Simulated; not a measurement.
Db3+, configuration [Rn] 5f14 6d2. Method: Dirac Kohn-Sham, PBE, spin-unpolarised, spherical densities, finite nucleus; open shells fill j = l - 1/2 first; Fermi nuclear charge, rms radius 5.96 fm (estimated from 0.836 A^(1/3) + 0.57 fm); computed with a radial shooting solver on a logarithmic mesh with Libxc functionals.

Normalised radial functions P(r) = r R(r) (large component), r in bohr:

```
   r/bohr * 6s1/2 (the largest magnitude, 0.951, reaches the edge; | marks zero)
 0.002182                             |   *
 0.003443                             |    *
 0.005475                             |   *
 0.008639                             | *
  0.01363                            *|
   0.0215                       *     |
  0.03393                       *     |
  0.05353                             |*
  0.08446                             |        *
   0.1333                            *|
   0.2102                *            |
   0.3317                             |         *
   0.5233                             |          *
   0.8323  *                          |
    1.313  *                          |
    2.072                      *      |
    3.269                             *
    5.158                             *
```

6s1/2: eigenvalue -109.69 eV, 5 radial nodes at r = 0.0118, 0.0507, 0.131, 0.286, 0.603 bohr, <r> = 1.11 bohr, 90 % of the charge inside 1.58 bohr.

Cost: the run behind this took 0.28 s of wall time on one thread of Arm Neoverse N1. The host was shared, so the time is rough.
